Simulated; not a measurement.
The gradient vanishes at this geometry of PH4.

```xyz
5

P      0.0001     0.0000    -0.2989
H      0.0001     0.0000     1.1228
H      1.4835     0.0000    -0.2746
H     -0.7419     1.2844    -0.2747
H     -0.7419    -1.2844    -0.2747
```
Charge 0, spin multiplicity 2.

Question: Minimum or saddle, according to frozen-core CCSD(T)/def2-TZVP, unrestricted?

Answer: Saddle of order 2, 848i, 846i cm⁻¹. Vibrational wavenumbers (cm⁻¹): 848i, 846i, 963, 1280, 1280, 1802, 1824, 1825, 2341. The lowest imaginary mode moves mainly H3, H4, H5. Stepping along it and relaxing lowers the energy by 14.8 kcal/mol: the bonds are kept, in a shape that is four-coordinate with largest angles of 171° and 100° (that point against this one: H–P 1.41/1.52 against 1.42/1.48 Å; sorted bond angles differing by up to 51°), and the point group is then C2v (minimum). At the final point <S²> of the reference = 0.78.
